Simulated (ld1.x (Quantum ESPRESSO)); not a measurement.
# Pseudopotential generation for plutonium: TM semilocal, PBEsol, scalar-relativistic.

- Element: Pu (Z = 94)
- Generator: ld1.x (Quantum ESPRESSO) 7.5
- Type: norm-conserving Troullier–Martins (semilocal form)
- Functional: PBEsol
- Relativity: scalar-relativistic
- Frozen core: [Xe] 4f14 5d10
- Valence charge: 16
- Reference configuration: 5f5 6s2 6p6 6d0 7s0 7p0 (charge +3)
- Partial waves: 6s (bound): rc 2.15 bohr; 6p (bound): rc 1.60 bohr; 6d (bound, empty): rc 3.85 bohr; 5f (bound): rc 1.60 bohr
- Local potential: the f channel
- Core correction: Bessel-smoothed model core inside 1.40 bohr

Poles of the logarithmic derivatives, all-electron (AE) and pseudo (PS). s: poles at -1.3, 2.2 (AE) and -1.6, 1.0, 4.8 (PS) Ry. p: poles at -0.3, 3.4 (AE) and -0.4, 3.3 (PS) Ry. d: poles at -1.6, 1.1 (AE) and -1.6, 1.0, 4.8 (PS) Ry. f: poles at 0.3, 3.4 (AE) and 0.3, 3.4 (PS) Ry. Test radius 4.21 bohr.

* Cutoffs needed: 100 Ry and 120 Ry (the cutoffs (Ry, on a coarse ladder) from which the occupation-weighted sum of valence levels, in a spherical-Bessel basis at the reference potential, stays within 10 and 1 mRy of its value at 400 Ry)
* Ghost test: no extra level below or beside the all-electron valence levels (s, p, d, f tested); the semilocal form is local in each channel, so this says nothing of the separable form that plane-wave codes build from it (spherical-Bessel basis up to 400 Ry, 20 bohr box)
* Configuration tests: 1 of 7 tests not solved or not reliable; not counted: 5f6 6s2 6p6 6d0 7s0 7p2 (solver errors, printed error -7.3 eV)

The calculation behind this took 2.6 s (wall time) on one thread (processor not recorded).
